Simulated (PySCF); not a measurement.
Orbital energies and ionisation energy

Compound: C₄H₁₂OSi₂.
Z-matrix (Å and degrees, PBE0-D3(BJ)/def2-SVP geometry), rows numbered from 1:
```
C 
C   1  1.5274
Si  2  1.8729  1  113.32
C   3  1.8994  2  113.93  1   -64.59
C   4  1.5446  3  107.26  2  -145.70
Si  5  1.8969  4  106.56  3    33.42
O   6  1.6791  5  100.31  4   -27.14
H   1  1.1021  2  111.71  3    60.80
H   1  1.1023  2  111.65  3   -59.13
H   1  1.1011  2  111.84  3  -179.19
H   2  1.1039  1  110.92  3  -120.91
H   2  1.1035  1  110.73  3   121.72
H   3  1.4981  2  109.94  1    62.37
H   4  1.1053  3  106.82  2   -27.71
H   4  1.1019  3  113.93  2    89.44
H   5  1.1021  4  112.60  3   158.62
H   5  1.1042  4  110.16  3   -82.72
H   6  1.4954  5  113.09  4    90.00
H   6  1.4923  5  113.61  4  -145.26
```

Level: CAM-B3LYP/def2-SVPD (PySCF). Frontier orbitals with their largest atomic shares (Löwdin; up to four atoms above 4 %):

```
orbital  ε (eV)                             main atoms
 HOMO−3  -10.35  Si6 20 %, H19 14 %, H18 12 %, O7 10 %
 HOMO−2   -9.97    C5 25 %, O7 21 %, C4 16 %, Si6 13 %
 HOMO−1   -9.40   O7 27 %, Si3 15 %, C2 13 %, H13 13 %
   HOMO   -9.37                                      ?
   LUMO    1.19     Si6 20 %, Si3 14 %, C4 9 %, C5 7 %
 LUMO+1    1.31    Si6 17 %, C1 11 %, O7 11 %, Si3 9 %
 LUMO+2    1.36     Si6 19 %, C1 11 %, C5 9 %, H16 8 %
```

Question: What vertical ionisation energy does ΔSCF give, and how far is −ε(HOMO) from it?

Answer: ΔSCF: 10.03 eV (968 kJ/mol; threshold wavelength 124 nm); ⟨S²⟩ of the doublet left behind is 0.757, against 0.75 for a pure doublet. −ε(HOMO) is 9.37 eV, 0.66 eV below it. In exact Kohn–Sham theory the two would be equal; CAM-B3LYP (range-separated hybrid) falls short of its own ΔSCF value by 7 %.

Question: On which atoms does the HOMO lie?

Answer: C4 (sp3 carbon bound to silicon) 23 %, Si3 (oxygen-bound silicon) 16 %, C5 (sp3 carbon bound to silicon) 14 %, C2 (sp3 carbon bound to silicon) 14 %, so no atom holds as much as 40 %. The HOMO−1 lies 0.03 eV lower.

Question: How many of the 10 lowest singlet excitations (vertical TDDFT, same level) lie below the ionisation energy?

Answer: All 10; they run from 7.34 to 8.57 eV.

Question: With α = 98.3 au, estimate the like-pair dispersion coefficient by London's formula C6 = (3/4)α²I.

Answer: I = 0.3686 Eh, so C6 ≈ 2670 au; the Casimir–Polder integral at the same level gives 3860 au, 1.45 times as much.

Question: What kinetic energy would electrons from this vertical process carry with He I light (21.218 eV)?

Answer: 21.22 − 10.03 = 11.19 eV.

One conformer (not necessarily the lowest) at the PBE0-D3(BJ)/def2-SVP geometry, without solvent, vibrations or thermal averaging.

The TDDFT CAM-B3LYP/def2-SVPD run behind this (19 atoms in its input) needed 5.7 min of wall time on one thread of Arm Neoverse V2, with a peak memory of 1.4 GiB. The host was shared, so the time is rough.
